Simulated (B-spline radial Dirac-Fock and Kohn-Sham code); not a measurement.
Method: Dirac-Fock (average of configuration) total-energy differences with a finite nucleus, the Breit interaction including its frequency dependence, and self-energy and vacuum-polarisation corrections. Computed with a radial atomic solver. The model has no electron correlation.

Question: An atom or ion in its tabulated ground configuration has these computed binding energies (the last is its least bound level). Which is it?

```
level  binding energy (eV)
   1s             147660.2
   2s              36994.3
   2p              32855.1
```

Answer: Cf⁹²⁺: Z = 98 with 6 electrons, [He] 2s2 2p2. The hydrogen-like estimate √(E/Ry) = 104.2 for the K level lies 6.2 above Z (screening lowers it, relativity raises it); the outermost level, at 32855.1 eV, fixes the charge.
